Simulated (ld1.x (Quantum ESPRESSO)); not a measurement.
Logarithmic derivatives: titanium (Ti), PAW

| Item | Value |
| --- | --- |
| Element | titanium (Ti) |
| Generator | ld1.x (Quantum ESPRESSO) 7.5 |
| Type | PAW |
| Functional | revPBE |
| Relativity | fully relativistic |
| Frozen core | [Ne] |
| Valence charge | 12 |
| Reference configuration | 3s2 3p6 3d2 4s1 4p0 (charge +1) |
| Partial waves | 3s (bound): rcut 1.30, rcutus 1.55 bohr; 4s (bound): rcut 1.30, rcutus 1.55 bohr; 3p (bound): rcut 1.45, rcutus 1.80 bohr; 4p (bound, empty): rcut 1.45, rcutus 1.80 bohr; 3d (bound): rcut 1.95, rcutus 2.30 bohr; 3d channel at 0.05 Ry: rcut 1.95, rcutus 2.30 bohr |
| Local potential | all-electron potential smoothed inside 1.60 bohr (lloc = -1) |
| Core correction | Bessel-smoothed model core inside 1.20 bohr |
| Augmentation charge | BG, radius 1.25 bohr |

Open shells are filled in proportion to 2j + 1 (rel_dist='average').

The phase is arctan(r·u′/u) with u = r·R(r), unwrapped; energies in Ry, scanned from -7 to 5 Ry. A pole is an energy at which the radial function vanishes at the test radius. The pseudo phase is shifted by a multiple of π to meet the all-electron one at the reference energy, and phase errors are pseudo minus all-electron; the curves can meet again beyond the range given. Levels narrower than the energy grid can be missing from the lists of poles.

Problem. For each channel, where are the poles, and over which energies does the pseudopotential scatter like the atom?

Solution.

| channel | radius (bohr) | reference energy (Ry) | poles, all-electron | poles, pseudo | unbroken range about the reference energy with phases within 0.05 rad | phase error 1 Ry above the reference energy (rad) |
| --- | --- | --- | --- | --- | --- | --- |
| s | 2.50 | -0.75 | -5.10, 2.38 | -5.10, 2.39 | the whole range | +0.001 |
| p1/2 | 2.50 | -0.48 | -3.34, 3.31 | -3.34, 2.24 | below 0.6 | -0.047 |
| p3/2 | 2.50 | -0.48 | -3.29, 3.35 | -3.29, 2.22 | below 0.5 | -0.051 |
| d3/2 | 2.50 | -0.83 | -0.51, 4.70 | -0.51, 3.58 | below 1.2 | -0.000 |
| d5/2 | 2.50 | -0.83 | -0.50, 4.71 | -0.50, 3.60 | below 1.2 | -0.000 |

The ghost test of this file was not conclusive.

Phases in the d3/2 channel:

```json
{"E (Ry)": "-7.00", "all-electron": "1.414", "pseudo": "1.413"}
{"E (Ry)": "-6.74", "all-electron": "1.411", "pseudo": "1.409"}
{"E (Ry)": "-6.48", "all-electron": "1.407", "pseudo": "1.406"}
{"E (Ry)": "-6.22", "all-electron": "1.404", "pseudo": "1.402"}
{"E (Ry)": "-5.96", "all-electron": "1.400", "pseudo": "1.398"}
{"E (Ry)": "-5.70", "all-electron": "1.396", "pseudo": "1.394"}
{"E (Ry)": "-5.44", "all-electron": "1.391", "pseudo": "1.389"}
{"E (Ry)": "-5.18", "all-electron": "1.386", "pseudo": "1.384"}
{"E (Ry)": "-4.92", "all-electron": "1.381", "pseudo": "1.379"}
{"E (Ry)": "-4.66", "all-electron": "1.375", "pseudo": "1.373"}
{"E (Ry)": "-4.40", "all-electron": "1.368", "pseudo": "1.366"}
{"E (Ry)": "-4.14", "all-electron": "1.361", "pseudo": "1.359"}
{"E (Ry)": "-3.88", "all-electron": "1.353", "pseudo": "1.351"}
{"E (Ry)": "-3.62", "all-electron": "1.343", "pseudo": "1.341"}
{"E (Ry)": "-3.36", "all-electron": "1.332", "pseudo": "1.330"}
{"E (Ry)": "-3.10", "all-electron": "1.320", "pseudo": "1.318"}
{"E (Ry)": "-2.84", "all-electron": "1.305", "pseudo": "1.303"}
{"E (Ry)": "-2.58", "all-electron": "1.286", "pseudo": "1.284"}
{"E (Ry)": "-2.32", "all-electron": "1.263", "pseudo": "1.260"}
{"E (Ry)": "-2.06", "all-electron": "1.230", "pseudo": "1.228"}
{"E (Ry)": "-1.80", "all-electron": "1.183", "pseudo": "1.181"}
{"E (Ry)": "-1.54", "all-electron": "1.103", "pseudo": "1.101"}
{"E (Ry)": "-1.28", "all-electron": "0.923", "pseudo": "0.921"}
{"E (Ry)": "-1.02", "all-electron": "0.201", "pseudo": "0.200"}
{"E (Ry)": "-0.76", "all-electron": "-1.222", "pseudo": "-1.222"}
{"E (Ry)": "-0.50", "all-electron": "-1.575", "pseudo": "-1.575"}
{"E (Ry)": "-0.24", "all-electron": "-1.708", "pseudo": "-1.708"}
{"E (Ry)": "0.02", "all-electron": "-1.793", "pseudo": "-1.793"}
{"E (Ry)": "0.28", "all-electron": "-1.868", "pseudo": "-1.868"}
{"E (Ry)": "0.54", "all-electron": "-1.949", "pseudo": "-1.951"}
{"E (Ry)": "0.80", "all-electron": "-2.054", "pseudo": "-2.060"}
{"E (Ry)": "1.06", "all-electron": "-2.207", "pseudo": "-2.228"}
{"E (Ry)": "1.32", "all-electron": "-2.461", "pseudo": "-2.531"}
{"E (Ry)": "1.58", "all-electron": "-2.896", "pseudo": "-3.086"}
{"E (Ry)": "1.84", "all-electron": "-3.478", "pseudo": "-3.741"}
{"E (Ry)": "2.10", "all-electron": "-3.933", "pseudo": "-4.149"}
{"E (Ry)": "2.36", "all-electron": "-4.197", "pseudo": "-4.364"}
{"E (Ry)": "2.62", "all-electron": "-4.352", "pseudo": "-4.490"}
{"E (Ry)": "2.88", "all-electron": "-4.450", "pseudo": "-4.574"}
{"E (Ry)": "3.14", "all-electron": "-4.519", "pseudo": "-4.635"}
{"E (Ry)": "3.40", "all-electron": "-4.569", "pseudo": "-4.683"}
{"E (Ry)": "3.66", "all-electron": "-4.608", "pseudo": "-4.724"}
{"E (Ry)": "3.92", "all-electron": "-4.640", "pseudo": "-4.761"}
{"E (Ry)": "4.18", "all-electron": "-4.667", "pseudo": "-4.797"}
{"E (Ry)": "4.44", "all-electron": "-4.691", "pseudo": "-4.833"}
{"E (Ry)": "4.70", "all-electron": "-4.712", "pseudo": "-4.872"}
{"E (Ry)": "4.96", "all-electron": "-4.732", "pseudo": "-4.916"}
```

The run behind this took 2 s on one thread (processor not recorded).
